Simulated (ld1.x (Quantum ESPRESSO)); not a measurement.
How hard is this platinum TM semilocal potential?

ld1.x (Quantum ESPRESSO) 7.5 input, shortened:

```
&input
   title='Pt', zed=78., rel=1, dft='PBE', iswitch=3,
   config='[Xe] 4f14 5d9 6s0 6p1'
 /
 &inputp
   pseudotype=1, tm=.true., lloc=0,
   nlcc=.true., rcore=1.00
 /
3
5P  2  1   6.00   0.00  1.65  1.65  0.0
5D  3  2   9.00   0.00  1.60  1.60  0.0
6S  1  0   0.00   0.00  2.35  2.35  0.0
 &test
   configts(1)='5p6 5d9 6s0 6p1'
 /
```

Occupied shells without a wave of their own: 6p. They enter only through the test configuration that unscreens the potential, and ld1.x also counts them in the model core charge.

The pseudo-atom Hamiltonian at the reference potential is diagonalised in spherical Bessel functions j_l(qr) that vanish at 20 bohr, with q² up to the cutoff. All-electron valence levels (Ry): 5p -4.2699, 6p -0.1349, 5d -0.5964, 6s -0.5239.

How do the lowest levels (Ry) of each channel move with the cutoff, and are there ghosts?

```csv
cutoff (Ry),p #1,p #2,d #1,d #2,s #1,Σ f·Δε (mRy)
8,-3.0157,-0.0790,-0.0531,0.0467,-0.5179,12480.5
15,-4.0953,-0.1252,-0.3261,0.0343,-0.5205,3500.0
30,-4.2624,-0.1442,-0.5800,0.0317,-0.5237,193.3
45,-4.2677,-0.1444,-0.5961,0.0315,-0.5239,15.5
70,-4.2698,-0.1446,-0.5963,0.0315,-0.5239,1.4
100,-4.2699,-0.1446,-0.5964,0.0315,-0.5239,0.1
400,-4.2699,-0.1446,-0.5964,0.0315,-0.5239,0.0
```

Result: no extra level below or beside the all-electron valence levels (p, d, s tested); the semilocal form is local in each channel, so this says nothing of the separable form that plane-wave codes build from it; 10 mRy is reached at 50 Ry and 1 mRy at 80 Ry.

ld1.x takes every shell without a wave as core, so the model core holds the 6p electrons as well and exchange and correlation see them twice. This cancels in the reference configuration, but the file is broken for other ones, and its errors say nothing about a proper core correction. Its largest configuration-test error is -1266 meV.

Run time: the run behind this took 2.1 s of wall time on one thread (processor not recorded).
